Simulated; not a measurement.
Fm2+, 98 electrons, occupied as [Xe] 4f14 5d10 5f12 6s1 6p6 7s1 (not the ground configuration).

Method: scalar-relativistic Kohn-Sham, PBEsol, spin-polarised, spherical densities, finite nucleus; open shells are filled with parallel spins first (spin-orbit coupling, left out, can overturn this in heavy ions); Fermi nuclear charge, rms radius 5.89 fm (estimated from 0.836 A^(1/3) + 0.57 fm); computed with a radial shooting solver on a logarithmic mesh with Libxc functionals.

Energy parts (eV):
| part | energy |
|---|---|
| total | -943740.98 |
| kinetic | 1152871.70 |
| electron-nucleus | -2427175.40 |
| Hartree | 345306.76 |
| exchange-correlation | -14744.03 |

Orbitals (lengths in bohr, moments of r in powers of bohr; r(90%) holds 90 % of the orbital's charge):
orbital  occ.  eigenvalue (eV)  r(90%)
1s up       1        -142536.3  0.0225
1s down     1        -142536.1  0.0225
2s up       1        -27560.71  0.0790
2s down     1        -27560.64  0.0790
2p up       3        -22163.97  0.0789
2p down     3        -22163.89  0.0789
3s up       1        -7153.625   0.192
3s down     1        -7153.283   0.192
3p up       3        -5683.567   0.204
3p down     3        -5683.207   0.204
3d up       5        -4567.081   0.193
3d down     5        -4566.782   0.193
4s up       1        -1921.374   0.399
4s down     1        -1921.095   0.399
4p up       3        -1442.785   0.439
4p down     3        -1442.521   0.439
4d up       5        -1017.551   0.464
4d down     5        -1017.258   0.464
4f up       7        -587.3640   0.467
4f down     7        -586.9790   0.467
5s up       1        -456.9491   0.799
5s down     1        -455.9330   0.798
5p up       3        -303.4095   0.914
5p down     3        -302.1510   0.913
5d up       5        -157.9745    1.08
5d down     5        -156.4381    1.08
6s up       1         -81.0258    1.76
6s down     0         -79.1200    1.77
6p up       3         -45.0096    2.25
6p down     3         -43.4555    2.26
5f up       7         -26.1708    1.71
5f down     5         -24.3941    1.72
7s up       1         -18.1034    4.37
7s down     0         -16.8452    4.38

The highest occupied level is 7s up at -18.103 eV. The configuration is held as typed, so some empty levels lie below it. The electron density at the nucleus is 1.366e+07 e/bohr^3 (large components only). Summed over all electrons, <r^2> = 59.22 bohr^2, which gives a Langevin (diamagnetic) susceptibility term of -46.9 x 10^-6 cm^3/mol. Spin moment in Bohr magnetons: 4.

The run behind this needed 0.54 s of wall time on one thread (processor not recorded).
